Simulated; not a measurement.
Consider the isomerisation: `B/C=C(/B)CF` → `BBC(F)C=C`.

Computed with an electronic-structure code on PBE0-D4/def2-TZVP structures; ΔE is electronic, products minus reactants. CCSD(T)/CBS is the MP2 limit (def2-TZVPP, def2-QZVPP) plus CCSD(T) − MP2 in def2-TZVPP, frozen cores. Functionals use def2-TZVPP. B3LYP here is the variant with VWN-RPA as its local correlation; programs differ in this. Each species was taken in one conformer, which may not be the lowest. Close contacts that the SMILES don't draw, and that count in the energies: F···B 1.81 Å in `B/C=C(/B)CF`.

`B/C=C(/B)CF`:

```xyz
13

B     1.261   -0.107   -1.463
C     0.064   -0.787   -0.739
C    -0.453   -0.170    0.348
B    -1.623   -0.718    1.154
C     0.240    1.106    0.681
F     1.279    1.281   -0.301
H     2.363   -0.552   -1.295
H     1.056    0.470   -2.495
H    -0.379   -1.727   -1.057
H    -2.055   -0.142    2.112
H    -2.119   -1.752    0.814
H     0.754    1.102    1.644
H    -0.388    1.995    0.596
```

`BBC(F)C=C`:

```xyz
13

B    -0.335   -0.967   -1.952
B     0.387    0.125   -0.956
C    -0.388    1.093    0.004
F    -1.713    1.341   -0.336
C    -0.336    0.123    1.148
C     0.754   -0.179    1.850
H    -0.716   -2.047   -1.598
H    -0.480   -0.712   -3.116
H     1.583    0.203   -0.891
H     0.081    2.050    0.236
H    -1.263   -0.422    1.304
H     0.728   -0.943    2.616
H     1.696    0.334    1.692
```

| level | ΔE (kcal/mol) | difference from CCSD(T)/CBS |
| --- | --- | --- |
| PBE-D4 | 14.5 | -0.7 |
| r2SCAN-D4 | 15.4 | 0.2 |
| PBE0-D4 | 14.6 | -0.6 |
| B3LYP-D4 | 14.9 | -0.3 |
| ωB97X-V | 14.9 | -0.3 |
| ωB97M-V | 15.9 | 0.7 |
| B2PLYP | 15.7 | 0.5 |
| PBE | 14.3 | -0.9 |
| r2SCAN | 15.4 | 0.2 |
| PBE0 | 14.4 | -0.8 |
| B3LYP | 14.6 | -0.6 |
| HF/def2-TZVPP | 13.8 | -1.4 |
| MP2/def2-TZVPP | 17.0 | 1.8 |
| SCS-MP2/def2-TZVPP | 16.3 | 1.1 |
| CCSD/def2-TZVPP | 14.8 | -0.4 |
| CCSD(T)/def2-TZVPP | 15.6 | 0.4 |
| HF/def2-QZVPP | 13.9 | -1.3 |
| MP2/def2-QZVPP | 16.8 | 1.6 |
| SCS-MP2/def2-QZVPP | 16.1 | 0.9 |
| HF/CBS(def2) | 13.9 | -1.3 |
| MP2/CBS(def2) | 16.6 | 1.4 |
| CCSD/CBS(def2) | 14.4 | -0.8 |
| CCSD(T)/CBS | 15.2 | 0 |

Largest T1 diagnostic among the species: 0.013.

In def2-TZVPP, CCSD(T) changes the Hartree–Fock value by +1.8 kcal/mol (the triples alone add +0.8 kcal/mol) and MP2 changes it by +3.2 kcal/mol.

CCSD(T)/CBS has its own doubt, a few kJ/mol and more with outer-core shells, so smaller differences from it don't rank the levels.

Wall-clock times of runs on species here (13 atoms): PBE-D4/def2-TZVPP single point (2 runs), 1.4 to 3.1 s each; r2SCAN-D4/def2-TZVPP single point (2 runs), 1.9 to 6 s each; B3LYP-D4/def2-TZVPP single point (2 runs), 2.4 to 6.5 s each; wB97M-V/def2-TZVPP single point (2 runs), 4.7 to 14 s each; MP2/def2-QZVPP single point (2 runs), 13 to 37 s each; CCSD(T)/def2-TZVPP single point (2 runs), 87 s to 5.2 min each. They ran on 4 threads of AMD EPYC 9R45 or Arm Neoverse V1. The hosts were shared, so the times are rough. The program was a development build.
